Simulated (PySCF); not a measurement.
C$_{5}$H$_{6}$N (SMILES c1cc[nH+]cc1), charge +1, singlet, geometry from GFN2-xTB. Base run: PBE0/STO-3G in PySCF.

Here is a job for PySCF.
```python
from pyscf import gto, scf, dft

mol = gto.M(
    atom='''
C     1.415049   -0.016651    0.025400
C     0.727510    1.192714    0.019921
C    -0.652788    1.179944   -0.005021
N    -1.308963    0.015402   -0.023495
C    -0.680123   -1.164260   -0.018905
C     0.699499   -1.209505    0.005694
H     2.494384   -0.029351    0.044773
H     1.256347    2.132614    0.034818
H    -1.236616    2.088810   -0.010348
H    -2.327549    0.027388   -0.041779
H    -1.284983   -2.059139   -0.034914
H     1.206275   -2.161591    0.009385
''',
    basis='sto-3g',
    charge=1,
    spin=0,
    verbose=4,
)

mf = dft.RKS(mol)
mf.xc = 'pbe0'
mf.kernel()
mo_i, mo_e, stable_i, stable_e = mf.stability(internal=True, external=True, return_status=True, nroots=6, tol=1e-6)
print('internally stable:', stable_i, ' externally stable:', stable_e)
if not stable_e:
    umf = mf.to_uhf() if not hasattr(mf, 'xc') else mf.to_uks()
    umf.scf_summary = {}
    umf.kernel(umf.make_rdm1(mo_e, umf.mo_occ))
mf.analyze()
```

The bond that is stretched is that between atoms 9 and 3. A test that says stable can miss a lower solution.

The base run was repeated with changes; each row names its change, and settings that it needs were set with it.

| change | ΔE vs base (kcal/mol) | <S^2> | E after following the instability (Eh) | <S^2> there | HOMO-LUMO gap (eV) | stability test says | outcome |
|---|---|---|---|---|---|---|---|
| base | 0.000 | 0.000 | - | - | 7.26 | stable | converged |
| bond × 1.25 | 19.89 | 0.000 | - | - | 7.25 | stable | converged |
| bond × 1.5 | 60.36 | 0.000 | - | - | 7.24 | stable | converged |
| bond × 1.8 | 108.2 | 0.000 | -245.18209 | 0.18 | 6.81 | external instability | converged |
| bond × 2.2 | 156.2 | 0.000 | -245.10460 | 0.00 | 4.26 | external instability | converged |
| bond × 3.0 | - | - | - | - | - | - | not converged |

Where a bond breaks into two radicals, a solution with restricted orbitals usually stops being the lowest and lies too high; an unrestricted one lies lower at the price of spin contamination, which <S^2> shows.
